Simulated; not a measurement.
Results of a calculation; reference values are marked as such.
Ca I, 20 electrons, occupied as [Ar] 4s2.

Level of theory: non-relativistic Kohn-Sham, PBEsol, spin-polarised, spherical densities, point nucleus (a radial shooting solver on a logarithmic mesh with Libxc functionals).

Energy parts (eV):
| part | energy |
|---|---|
| total | -18408.528 |
| kinetic | 18387.636 |
| electron-nucleus | -43607.006 |
| Hartree | 7761.098 |
| exchange-correlation | -950.257 |

Orbitals (lengths in bohr, moments of r in powers of bohr):
orbital  occ.  eigenvalue (eV)     <r^2>
1s          2        -3922.650  0.008052
2s          2        -410.0710    0.1596
2p          6        -334.1884    0.1338
3s          2         -46.5527     1.562
3p          6         -28.0009     1.914
3d          0          -2.0788     7.547
4s          2          -3.7512     18.59
4p          0          -1.4025     33.33

The highest occupied level is 4s at -3.751 eV. Virial ratio -V/T = 2.00114. The electron density at the nucleus is 5313 e/bohr^3. Summed over all electrons, <r^2> = 52.92 bohr^2, which gives a Langevin (diamagnetic) susceptibility term of -41.9 x 10^-6 cm^3/mol. For comparison, the ionisation energy in NIST's Atomic Spectra Database is 6.113 eV (measured). In exact Kohn-Sham theory the highest level is minus the ionisation energy, but local and semilocal functionals leave it too shallow, through self-interaction and a potential that decays too fast; potentials with the right tail come closer. The density falls to 0.001 e/bohr^3 at r = 5.10 bohr.

Run on one thread of a shared host, so times are rough (Arm Neoverse V2): 0.13 s of CPU time, 0.13 s wall, 14 iterations on 2669 mesh points.
